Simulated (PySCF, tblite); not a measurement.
Isomers of C5H5FSi, one GFN2-xTB conformer each. Single-point energies are computed at PBE0/pcSseg-1 (PySCF, gas phase, no added dispersion term), electronic only.

```tsv
SMILES	GFN2-xTB relative energy (kcal/mol)
C#C[Si@H](F)C#CC	1.6
C#CC=C=C[SiH2]F	0.0
```

Conformers: `[CH:1]#[C:2][CH:3]=[C:4]=[CH:5][SiH2:6][F:7]` with C4–C5–Si6–F7 179°.

Question: What does PBE0/pcSseg-1 give for the same structures?

Answer: 
```tsv
SMILES	PBE0/pcSseg-1 E (Eh)	PBE0/pcSseg-1 (kcal/mol)	GFN2-xTB (kcal/mol)	point group
C#C[Si@H](F)C#CC	-582.32908	0.0	1.6	C1
C#CC=C=C[SiH2]F	-582.30145	17.3	0.0	C1
```

GFN2-xTB puts C#CC=C=C[SiH2]F lowest instead. As drawn, the higher has cumulated double bonds and a C=C bond outside aromatic rings, which the lower lacks.

Question: Which frontier levels, dipoles and rotational constants go with these structures?

Answer: 
```tsv
SMILES	HOMO (eV, PBE0/pcSseg-1)	LUMO (eV)	dipole (D)	A, B, C (MHz)
C#C[Si@H](F)C#CC	-8.02	-0.87	2.88	3369, 1120, 896.5
C#CC=C=C[SiH2]F	-7.12	-0.95	1.27	7855, 751.6, 729.2
```

Question: What happens when harmonic zero-point energies from GFN2-xTB frequencies are added?

Answer: 
```json
{"SMILES": "C#C[Si@H](F)C#CC", "ZPE (kcal/mol)": "47.6", "electronic (kcal/mol)": "0.0", "with ZPE (kcal/mol)": "0.0"}
{"SMILES": "C#CC=C=C[SiH2]F", "ZPE (kcal/mol)": "45.7", "electronic (kcal/mol)": "17.3", "with ZPE (kcal/mol)": "15.5"}
```

The zero-point energies span 1.9 kcal/mol. The order is unchanged.

Wall-clock times with 12 atoms in the input: PBE0/pcSseg-1 NMR shielding in PySCF (2 runs), 34 to 38 s each. They ran on one thread of Arm Neoverse N1. The hosts were shared with other jobs.
